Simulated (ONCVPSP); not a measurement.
Plane-wave convergence, ONCV potential for boron (B)

- Element: B
- Generator: ONCVPSP 4.0.1
- Type: optimised norm-conserving Vanderbilt (ONCV)
- Functional: PBE
- Relativity: scalar-relativistic
- Frozen core: [He]
- Valence charge: 3
- Reference configuration: 2s2 2p1
- Partial waves: 2s: rc 1.05 bohr, ncon 4, nbas 8, qcut 5 1/bohr, 2 projectors, debl 2.2 Ha; 2p: rc 2.75 bohr, ncon 4, nbas 7, qcut 5.4 1/bohr, 3 projectors, debl 1.8 Ha; d scattering state at 0.02 Ha: rc 2.90 bohr, ncon 4, nbas 7, qcut 3.5 1/bohr, 2 projectors, debl 1.6 Ha
- Local potential: polynomial inside 0.75 bohr (lpopt 1, dvloc0 6 Ha)
- Core correction: polynomial model core, fcfact 0.35

Question: For each optimised wave give the share of its norm inside rc, the residual kinetic energy above qcut (Ha) and the cutoffs (Ha) for errors of 10, 1, 0.1 and 0.01 mHa per electron.

Answer:

| wave | norm inside rc | residual KE | 10 mHa | 1 mHa | 0.1 mHa | 0.01 mHa |
| --- | --- | --- | --- | --- | --- | --- |
| 2s | 0.117 | 6.9e-04 | 6.7 | 11.8 | 82.2 | 157.8 |
| s projector 2 | 0.128 | 1.9e-02 | 28.8 | 183.3 | 218.9 | 285.7 |
| 2p | 0.711 | 4.3e-08 | 5.6 | 8.1 | 10.1 | 11.6 |
| p projector 2 | 0.220 | 7.7e-06 | 8.2 | 10.7 | 12.7 | 14.6 |
| p projector 3 | 0.182 | 2.8e-04 | 11.0 | 13.4 | 18.0 | 33.0 |
| d projector 1 | 0.000 | 6.0e-05 | 0.0 | 0.1 | 0.5 | not reached |
| d projector 2 | 0.227 | 3.3e-03 | 4.8 | 7.5 | 22.2 | 27.0 |

The occupied waves need 12 Ha and 82 Ha for 1 and 0.1 mHa. Rows with under 1 % of the norm inside rc give no meaningful cutoff. The cutoffs count occupied waves only; projector 2 of the s channel, the hardest unoccupied one, needs 183 Ha at the loose tolerance. Note: ghosts flagged at negative energy: d at -235.6 eV; GHOST(+) flags only above 600 eV. A true bound ghost makes a file unfit for plane-wave use.

Timing: the ONCVPSP run behind this took 3.9 s of wall time on one thread (processor not recorded).
